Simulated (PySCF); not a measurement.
Ionisation energy along the 4-electron series

Calculated with PySCF 2.14 and a two-component X2C-1e Hamiltonian (Gaussian nucleus, no Breit or QED terms), each ion in its own even-tempered basis scaled to its charge; GMP2 freezes nothing and drops the highest virtual spinors. Values in eV. NIST values: (m) measured, (s) semi-empirical, (t) theoretical.

| ion | configuration | GMP2 (spin-free) | GHF (screened spin-orbit) | GMP2 (screened spin-orbit) | NIST |
| --- | --- | --- | --- | --- | --- |
| Cf⁹⁴⁺ | [He] 2s2 | 38011.0 | 38007.5 | 38014.4 | 37900 ± 400 (t) |
| Es⁹⁵⁺ | [He] 2s2 | 39013.1 | 39009.6 | 39016.6 | 38900 ± 400 (t) |
| Fm⁹⁶⁺ | [He] 2s2 | 40037.4 | 40034.0 | 40041.1 | 40000 ± 400 (t) |

Between Z = 98 and Z = 100 the GMP2 (screened spin-orbit) value grows as Z to the power 2.57.
